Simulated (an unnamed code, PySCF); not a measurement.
Gas-phase reaction R1 → P1 + P2, each structure at its B3LYP-D3(BJ)/def2-SVP stationary point, reached from a drawn start (curvature not checked).
R1: C3H10GeO3 (SMILES C[CH](C)[Ge]([OH])([OH])[OH]), charge 0, multiplicity 1.
P1: GeH3O3 (SMILES [OH][Ge]([OH])[OH]), charge 0, multiplicity 2.
P2, C3H7 (SMILES C[CH]C) (charge 0, multiplicity 2, Z-matrix in Å and degrees):
```
C
H 1 1.0953
C 1 1.4900 2 118.64
H 3 1.1014 1 112.24 2 -27.36
H 3 1.1056 4 108.11 1 123.55
H 3 1.1124 4 106.70 5 113.39
C 1 1.4900 2 118.64 3 165.76
H 7 1.1014 1 112.24 2 27.36
H 7 1.1056 8 108.11 1 -123.55
H 7 1.1124 8 106.70 9 -113.39
```

| level | reaction energy (eV) | cost |
|---|---|---|
| HF/cc-pVDZ | 2.546 | - |
| HF/cc-pVTZ | 2.477 | - |
| HF/cc-pVQZ | 2.441 | - |
| SVWN5/def2-TZVPP | 3.718 | ×0.7 |
| PBE/def2-TZVPP | 3.014 | ×1 |
| PBE-D3(BJ)/def2-TZVPP | 3.154 | ×1 |
| PBE-D4/def2-TZVPP | 3.167 | ×1 |
| BLYP/def2-TZVPP | 2.687 | ×1 |
| BLYP-D3(BJ)/def2-TZVPP | 2.978 | ×1 |
| BLYP-D4/def2-TZVPP | 2.992 | ×1 |
| r2SCAN/def2-TZVPP | 3.057 | ×2 |
| r2SCAN-D3(BJ)/def2-TZVPP | 3.107 | ×2 |
| r2SCAN-D4/def2-TZVPP | 3.104 | ×2 |
| B3LYP/def2-TZVPP | 2.940 | ×2 |
| B3LYP-D3(BJ)/def2-TZVPP | 3.182 | ×2 |
| B3LYP-D4/def2-TZVPP | 3.180 | ×2 |
| PBE0/def2-TZVPP | 3.184 | ×2 |
| PBE0-D3(BJ)/def2-TZVPP | 3.316 | ×2 |
| PBE0-D4/def2-TZVPP | 3.321 | ×2 |
| M06-2X/def2-TZVPP | 3.455 | - |
| wB97X-V/def2-TZVPP | 3.527 | ×3 |
| wB97M-V/def2-TZVPP | 3.470 | ×3 |
| MP2/cc-pVDZ | 3.620 | - |
| MP2/cc-pVTZ | 3.695 | ×0.9 |
| MP2/cc-pVQZ | 3.707 | ×3 |
| SCS-MP2/cc-pVDZ | 3.563 | - |
| SCS-MP2/cc-pVTZ | 3.646 | - |
| SCS-MP2/cc-pVQZ | 3.668 | - |
| CCSD/cc-pVDZ | 3.390 | - |
| CCSD(T)/cc-pVDZ | 3.452 | ×7 |

P less R. No zero-point or thermal terms; singlets are restricted closed shells; open shells are unrestricted; no spin–orbit coupling. One arrangement of each flexible species, with no search for the lowest.

Cores are frozen in the correlated methods. In cc and def2 sets filled d and f shells under p-block atoms count as core.

Codes used: unnamed code; PySCF for M06-2X and the D3/D4 terms. No computed number here is a measurement.

Costs are rough ratios of core time to PBE/def2-TZVPP (about 25 s over the structures, on one shared machine); a dash marks a level with no comparable run of its own.
